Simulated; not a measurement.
Rn+, configuration [Hg] 6p5. All-electron calculation, scalar-relativistic Kohn-Sham, r2SCAN, spin-polarised, spherical densities, finite nucleus; open shells are filled with parallel spins first (spin-orbit coupling, left out, can overturn this in heavy ions); meta-GGA in the generalised Kohn-Sham scheme; Fermi nuclear charge, rms radius 5.6915 fm. Program: a radial shooting solver on a logarithmic mesh with Libxc functionals.

X-ray form factor f0, the Fourier transform of the density (f0(0) = 85):

sin(theta)/lambda (1/angstrom),f0 (electrons)
0.05,83.845
0.1,80.773
0.15,76.661
0.2,72.315
0.25,68.175
0.3,64.367
0.4,57.614
0.5,51.731
0.6,46.617
0.8,38.482
1,32.336
1.25,26.274
1.5,21.622
2,16.052

The calculation behind this took 0.36 s of wall time on one thread (processor not recorded).
